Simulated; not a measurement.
# Reading a saddle point

A first-order saddle point of SiN$_{2}$H$_{6}$O$_{2}$, singlet, PBE0-D4/def2-TZVP, with one imaginary mode of 603i cm⁻¹:

```xyz
11
angstrom
Si -0.2042 0.3281 0.1445
O 0.7506 0.3974 -1.5150
O -0.8263 1.6736 -0.3418
H 0.0837 1.2410 -1.4749
N 0.9066 0.2604 1.4130
N -1.0266 -1.1603 0.0688
H 0.4534 -0.2499 -2.1636
H 1.4110 1.0894 1.6774
H 1.3585 -0.5820 1.7231
H -0.9685 -1.8190 0.8276
H -1.9383 -1.1787 -0.3591
```

Computed with an electronic-structure code (basis: def2-TZVPP and def2-QZVPP); correlated methods freeze the cores. Extrapolation: Hartree–Fock as exp(−7.88 √X), correlation as X^−2.97.

**Question.** Which contacts change along the imaginary mode, and what lies on either side? (Judge from chemistry; the calculation decides.)

**Answer.** The calculation gives: The step is SiN₂H₆O₂ ([NH2][Si]([NH2])([OH])[OH]) → SiN₂H₄O ([NH2][Si]([NH2])[O]) + H₂O (still joined by a long Si–O bond), with the molecules in contact on both sides. Shortening one way: O2–H4; lengthening the same way: Si1–O2, O3–H4.
```csv
pair,one side (Å),saddle (Å),other side (Å)
O2–H4,2.54,1.08,0.98
Si1–O2,1.65,1.92,2.01
O3–H4,0.96,1.52,2.08
```

**Question.** Which side is lower, and how far does the saddle lie above each? (To be estimated.)

**Answer.** By the calculation: The side with Si1–O2, O3–H4 short is lower by 48.43 kcal/mol; the saddle lies 50.93 kcal/mol above it and 2.50 kcal/mol above the other (CCSD(T) at an estimated basis limit (MP2 extrapolated from triple and quadruple zeta, plus CCSD(T) − MP2 in triple zeta); electronic energies).

No T1 diagnostic of these runs exceeds 0.013.

Labels in which every atom is bracketed show which atoms are joined, not bond orders.

For scale, one of the runs: CCSD(T)/def2-TZVPP, 250 basis functions, launched by `dft run in.yaml --threads 8 --pin off --events-out ev --progress --plain --max-ram 19148MiB`. The run took 62 s on 8 CPU threads of a Oxide Virtual Turin-like (shared host), with 5.6 GiB of host memory at its peak.
